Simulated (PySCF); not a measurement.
**Telling isomers of C5H9FOSi apart by NMR**

- NMR shieldings at PBE0/pcSseg-1/GIAO
- geometry: GFN2-xTB
- code: PySCF
- averaged over atoms made equivalent by symmetry, fast rotation or ring inversion, relativity neglected, one conformer, in vacuum

Chemical shifts δ = σref − σ; ¹H (σ = 31.72 ppm), ¹³C (σ = 186.93 ppm) vs TMS, all at this level. Splittings of carbon signals by F and P are missing where no couplings were computed. Where no couplings were computed, multiplicities follow the n + 1 count of equivalent neighbours, and m marks all less simple cases (inequivalent or close neighbours, rings, F or P nearby). Shifts are as computed. Against solution values, carbons near 30 ppm lie about +3 ppm off and those near 130 ppm about +5 ppm. Of 1211 compounds with measured shifts, 218 miss one by over three times the rms of a fit or turn the order of signals round; such compounds aren't used in these exercises.

(1) Tabulate the signals of `C=CC[SiH2]O/C=C/F`, `CC[SiH2]C(=O)/C=C\F` and their relative energies.

(2) What is the quickest way to tell C=CC[SiH2]O/C=C/F from CC[SiH2]C(=O)/C=C\F?

Answers

(1) 
```json
{"SMILES": "C=CC[SiH2]O/C=C/F", "carbon types": "3×CH 2×CH2", "δC": "153.7, 142.8, 138.8, 120.9, 26.7", "δH": "7.39 (m, 1H), 7.03 (m, 1H), 6.38 (m, 1H), 5.35 (m, 1H), 5.31 (m, 1H), 5.00 (t, 2H), 1.80 (m, 2H)", "E rel. (kcal/mol)": "0.0"}
{"SMILES": "CC[SiH2]C(=O)/C=C\\F", "carbon types": "1×C 2×CH 1×CH2 1×CH3", "δC": "232.7, 171.4, 126.1, 10.9, 4.9", "δH": "7.56 (m, 1H), 5.63 (m, 1H), 4.44 (t, 2H), 1.21 (t, 3H), 0.88 (m, 2H)", "E rel. (kcal/mol)": "2.3"}
```

Energies are electronic energies at PBE0/pcSseg-1 on these geometries, without zero-point or thermal terms, each for the one conformer computed, which needn't be the lowest.

(2) Both give the same number of carbon signals, but DEPT or the intensities differ. The first has a terminal =CH2 carbon at 120.9 ppm, the second a carbonyl carbon (C) at 232.7 ppm. Their most deshielded carbons lie at 153.7 and 232.7 ppm.

Of two timed runs behind this (PBE0/pcSseg-1 NMR shielding; inputs of 17 atoms), the shorter took 31 s of wall time and the longer 1.9 min, on one thread of Arm Neoverse V1 or Intel Xeon at 2.5 GHz. The hosts were shared with other jobs.
